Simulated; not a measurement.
Program: an electronic-structure code.

input.yaml

```yaml
crystal:
  periodic: [false, false, false]
  atoms:
    - { symbol: Ge, position_ang: [-0.183052, -0.05604, -0.110945] }
    - { symbol: O, position_ang: [-0.303893, 0.103743, 1.636214] }
    - { symbol: H, position_ang: [-0.232137, -0.686081, 2.149796] }
    - { symbol: O, position_ang: [1.400029, -0.695386, -0.532696] }
    - { symbol: H, position_ang: [2.153794, -0.176068, -0.298396] }
    - { symbol: H, position_ang: [-0.37389, 1.357484, -0.648208] }
    - { symbol: H, position_ang: [-1.175752, -1.081153, -0.646565] }
basis:
  gaussian: { orbitals: def2-SVP }
hamiltonian:
  xc: hf
md:
  timestep: -0.5
  n_steps: 25
  ensemble: nvt_langevin
  temperature: 1000.0
  initial_velocities: maxwell_boltzmann
  seed: 509067
  friction: 0.001
```

Launched with:

```bash
$ dft run input.yaml --threads 1 --pin off --max-ram 2048MiB --backend cpu --events-out ev --progress --plain --runs-dir out
```

Question: Does this input run?

Answer: The program refused the input.

```
Error: invalid value for `md.timestep`: must be finite and > 0; got -0.5 fs
```

Cost: the run behind this (7 atoms in its input) lasted 0.02 s of wall time on one thread of Arm Neoverse V2. The host was shared, and the program was a development build.
